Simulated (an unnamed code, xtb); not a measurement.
Final energies of C4H12Si (drawn as CC[C@@H](C)[SiH3]), multiplicity 1 in kcal/mol relative to the start "positions of C2 and Si5 exchanged", each level at its own relaxed geometry (xtb for GFN2-xTB, else the unnamed code in def2-TZVP; the unnamed code runs restricted). These are local relaxations, not a global search.

The structure taken as zero, at PBE0/def2-TZVP:

```xyz
17

C     -2.1433     1.0100    -0.6185
C      1.9909    -0.1103     0.6324
C      0.4704    -0.2367     0.5768
C      0.0467    -1.6507     0.1870
Si    -0.2706     1.0625    -0.5748
H     -2.5635     1.1626     0.3789
H     -2.5059     0.0514    -0.9969
H     -2.5341     1.7952    -1.2700
H      0.1765     2.4155    -0.1306
H      0.2665     0.8421    -1.9511
H      0.0706    -0.0198     1.5770
H      0.4732    -2.3905     0.8727
H      0.3950    -1.9035    -0.8196
H     -1.0388    -1.7769     0.2024
H      2.4203    -0.8365     1.3307
H      2.3082     0.8856     0.9521
H      2.4380    -0.2998    -0.3485
```
Charge 0, spin multiplicity 1.

```tsv
start	ends at PBE0 as	GFN2-xTB	PBE	PBE0
bond C4-H13 stretched by 0.5 A	same bonds (C1)	-4.6	10.6	10.6
positions of C2 and Si5 exchanged	C[SiH2]C(C)C (C1)	0.0	0.0	0.0
```
